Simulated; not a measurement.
The nobelium ion No79+, configuration [Ar] 3d5. All-electron calculation, Dirac Kohn-Sham, exchange-only PBE, spin-unpolarised, spherical densities, finite nucleus; open shells fill j = l - 1/2 first; Fermi nuclear charge, rms radius 5.9 fm (estimated from 0.836 A^(1/3) + 0.57 fm). Program: a radial shooting solver on a logarithmic mesh with Libxc functionals.

Normalised radial functions P(r) = r R(r) (large component), r in bohr:

```
   r/bohr * 2p1/2, o 3s1/2, + 3d3/2 (the largest magnitude, 4.63, reaches the edge; | marks zero, & curves that meet)
0.0004929                             +* o
0.0006118                             +*  o
0.0007593                             + * o
0.0009424                             + * o
  0.00117                             + *  o
  0.00144                             +  *  o
 0.001787                             +  *  o
 0.002218                             +   *  o
 0.002753                             +    * o
 0.003417                             +     *o
  0.00424                             +      &
 0.005263                             +      o *
 0.006531                             +     o    *
 0.008106                             +    o       *
 0.009981                             |+ o            *
  0.01239                             |&                 *
  0.01537                          o  |+                    *
  0.01908                       o     | +                     *
  0.02368                    o        |  +                      *
  0.02939                  o          |    +                     *
  0.03648                  o          |      +                  *
  0.04527                      o      |         +            *
  0.05618                            o|            +    *
  0.06917                             |      o     *  +
  0.08585                             |       *     o   +
   0.1066                             |   *             +o
   0.1322                             |*             +  o
   0.1641                             *          + o
   0.2037                             *     +o
   0.2528                             *  &
   0.3138                             *&
   0.3894                             &
```

2p1/2: eigenvalue -34674 eV, 0 radial nodes, <r> = 0.0379 bohr, 90 % of the charge inside 0.0651 bohr. 3s1/2: eigenvalue -13432.7 eV, 2 radial nodes at r = 0.0129, 0.0574 bohr, <r> = 0.121 bohr, 90 % of the charge inside 0.179 bohr. 3d3/2: eigenvalue -10902.8 eV, 0 radial nodes, <r> = 0.111 bohr, 90 % of the charge inside 0.171 bohr.

The run behind this took 0.07 s of wall time on one thread (processor not recorded).
